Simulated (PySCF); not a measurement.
# Tl(CCH)3 at several levels of theory

Computed with PySCF 2.14.0 (density fitting, no spin-orbit coupling) at the geometry relaxed with BP86:

```xyz
10
Tl(CCH)3 (singlet)
Tl    0.0000    0.0000    0.0000
C     2.1339    0.0000    0.0000
C     3.3641    0.0000    0.0000
H     4.4477    0.0000    0.0000
C    -1.0669    1.8480    0.0000
C    -1.6821    2.9134    0.0000
H    -2.2238    3.8518    0.0000
C    -1.0670   -1.8480    0.0000
C    -1.6821   -2.9134    0.0000
H    -2.2239   -3.8518    0.0000
```

```json
{"level": "BP86", "basis": "Tl def2-SVP with ECP60, C def2-SVP, H def2-SVP", "state": "singlet", "HOMO (eV)": "-6.91", "gap (eV)": "3.93", "charge on Tl1 (e)": "0.29", "dipole about the centre of mass (D)": "0.00", "largest force component (eV/Å)": "0.02"}
{"level": "CAM-B3LYP", "basis": "the same", "state": "singlet", "HOMO (eV)": "-9.37", "gap (eV)": "8.09", "charge on Tl1 (e)": "0.37", "dipole about the centre of mass (D)": "0.00", "largest force component (eV/Å)": "1.54"}
{"level": "BP86", "basis": "Tl def2-TZVP with ECP60, C def2-TZVP, H def2-TZVP", "state": "singlet", "HOMO (eV)": "-7.01", "gap (eV)": "3.94", "charge on Tl1 (e)": "0.84", "dipole about the centre of mass (D)": "0.00", "largest force component (eV/Å)": "0.85"}
{"level": "BP86", "basis": "Tl x2c-SVPall, C x2c-SVPall, H x2c-SVPall", "state": "singlet", "HOMO (eV)": "-6.88", "gap (eV)": "3.95", "charge on Tl1 (e)": "0.72", "dipole about the centre of mass (D)": "0.00", "largest force component (eV/Å)": "0.20"}
```

Charges are Mulliken's, which hang on the basis. The relaxation used the grid (50, 194), these runs (75, 302) or, all-electron (x2c bases, spin-free X2C Hamiltonian), (99, 590).

Problem. A further run in the first row's basis gives HOMO (eV) -6.58, gap (eV) 3.84, charge on Tl1 (e) 0.21, dipole about the centre of mass (D) 0.00, largest force component (eV/Å) 0.35. Which level was it?
A. BLYP
B. wB97X
C. revPBE

Solution. A. The others give HOMO -10.46 eV (wB97X); -6.75 eV (revPBE).

In the first row's basis the gap widens with exact exchange: 3.8 to 4.0 eV for BLYP, BP86, revPBE (none); 8.1 to 10.1 eV for CAM-B3LYP, wB97X (rising or full at long range).

Time and hardware: 7 timed runs behind this (inputs of 10 atoms) needed 7.2 to 41 s of wall time each (median 9.1 s), on 2 threads of AMD EPYC 9B14 (Zen 4). The hosts were shared with other jobs.
